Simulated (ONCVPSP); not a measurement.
# Scattering properties, ONCV potential for Pt

platinum (Pt), optimised norm-conserving Vanderbilt (ONCV), made with ONCVPSP 4.0.1 (LDA (Perdew-Wang 92), scalar-relativistic). Core [Kr] 4d10 4f14, reference 5s2 5p6 5d7 (charge +3). Waves: 5s: rc 1.55 bohr, ncon 3, nbas 8, qcut 10.1 1/bohr, 2 projectors, debl 3.6 Ha; 5p: rc 1.85 bohr, ncon 4, nbas 8, qcut 6.1 1/bohr, 2 projectors, debl 0.7 Ha; 5d: rc 2.00 bohr, ncon 4, nbas 9, qcut 8.9 1/bohr, 3 projectors, debl 3 Ha. Local part: polynomial inside 1.35 bohr (lpopt 5, dvloc0 2 Ha). Core correction: polynomial model core, fcfact 0.5.

In the s channel the program set the typed energies aside and used -5.051, 0.050 Ha. In the p channel the program set the typed energies aside and used -3.350, 0.050 Ha.

The phase is arctan(r·R′/R) of the radial function R(r), unwrapped; energies in Ha, scanned from -7 to 5 Ha. A pole is an energy at which the radial function vanishes at the test radius. The pseudo phase is shifted by a multiple of π to meet the all-electron one at the reference energy, and phase errors are pseudo minus all-electron; the curves can meet again beyond the range given. Levels narrower than the energy grid can be missing from the lists of poles.

| channel | radius (bohr) | reference energy (Ha) | poles, all-electron | poles, pseudo | unbroken range about the reference energy with phases within 0.05 rad | phase error 1 Ha above the reference energy (rad) |
| --- | --- | --- | --- | --- | --- | --- |
| s | 1.58 | -5.05 | -4.61 | -4.61 | the whole range | -0.000 |
| p | 1.88 | -3.35 | -3.08, 4.13 | -3.08, 4.05 | the whole range | -0.000 |
| d | 2.03 | -1.44 | -0.88, 4.98 | -0.88, 4.98 | the whole range | -0.000 |

Phases in the p channel:

| E (Ha) | all-electron | pseudo |
| --- | --- | --- |
| -6.96 | 1.360 | 1.360 |
| -6.32 | 1.338 | 1.338 |
| -5.68 | 1.306 | 1.306 |
| -5.04 | 1.253 | 1.253 |
| -4.40 | 1.132 | 1.132 |
| -3.76 | 0.271 | 0.271 |
| -3.12 | -1.550 | -1.550 |
| -2.48 | -1.757 | -1.757 |
| -1.84 | -1.889 | -1.889 |
| -1.20 | -2.076 | -2.076 |
| -0.56 | -2.507 | -2.507 |
| 0.08 | -3.516 | -3.516 |
| 0.72 | -4.185 | -4.186 |
| 1.36 | -4.428 | -4.429 |
| 2.00 | -4.544 | -4.545 |
| 2.64 | -4.613 | -4.615 |
| 3.28 | -4.662 | -4.664 |
| 3.92 | -4.701 | -4.705 |
| 4.56 | -4.735 | -4.742 |

The ONCVPSP run behind this took 5.5 s of wall time on one thread (processor not recorded).
